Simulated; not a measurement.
Species: Pa85+. Configuration: [He] 2s2 2p2.

Method: scalar-relativistic Kohn-Sham, LDA (Slater exchange, VWN5 correlation), spin-polarised, spherical densities, finite nucleus; open shells are filled with parallel spins first (spin-orbit coupling, left out, can overturn this in heavy ions); Fermi nuclear charge, rms radius 5.6995 fm; computed with a radial shooting solver on a logarithmic mesh with Libxc functionals.

Energy parts (eV):
| part | energy |
|---|---|
| total | -374400.35 |
| kinetic | 478393.62 |
| electron-nucleus | -862326.71 |
| Hartree | 12485.23 |
| exchange-correlation | -2952.49 |

Orbitals (lengths in bohr, moments of r in powers of bohr; <r^-3> diverges for s and p1/2):
| orbital | occ. | eigenvalue (eV) | <r^2> | <r^-3> | <r> | <1/r> |
|---|---|---|---|---|---|---|
| 1s up | 1 | -123633.4 | 0.0002690 | - | 0.01386 | 120.3 |
| 1s down | 1 | -123577.7 | 0.0002688 | - | 0.01385 | 120.4 |
| 2s up | 1 | -30615.82 | 0.003810 | - | 0.05666 | 29.26 |
| 2s down | 1 | -30523.99 | 0.003819 | - | 0.05672 | 29.22 |
| 2p up | 2 | -27271.02 | 0.003302 | 49090 | 0.05205 | 24.61 |
| 2p down | 0 | -27167.28 | 0.003314 | 48970 | 0.05214 | 24.58 |
| 3s up | 0 | -12865.32 | 0.02071 | - | 0.1346 | 12.00 |
| 3s down | 0 | -12838.05 | 0.02078 | - | 0.1348 | 11.97 |
| 3p up | 0 | -11884.50 | 0.02081 | 15180 | 0.1340 | 10.66 |
| 3p down | 0 | -11855.40 | 0.02090 | 15130 | 0.1343 | 10.64 |

The highest occupied level is 2p up at -27271 eV. Summed over all electrons, <r^2> = 0.01477 bohr^2, which gives a Langevin (diamagnetic) susceptibility term of -0.0117 x 10^-6 cm^3/mol. For comparison, the ionisation energy in NIST's Atomic Spectra Database is 30230 eV (theoretical). In exact Kohn-Sham theory the highest level is minus the ionisation energy, but local and semilocal functionals leave it too shallow, through self-interaction and a potential that decays too fast; potentials with the right tail come closer. Spin moment in Bohr magnetons: 2. The electron density at the nucleus is 6.087e+06 e/bohr^3 (large components only). The spin density at the nucleus is -880 e/bohr^3 (1s -2126, 2s 1246).

Run time: the run behind this took 0.07 s (wall time) on one thread (processor not recorded).
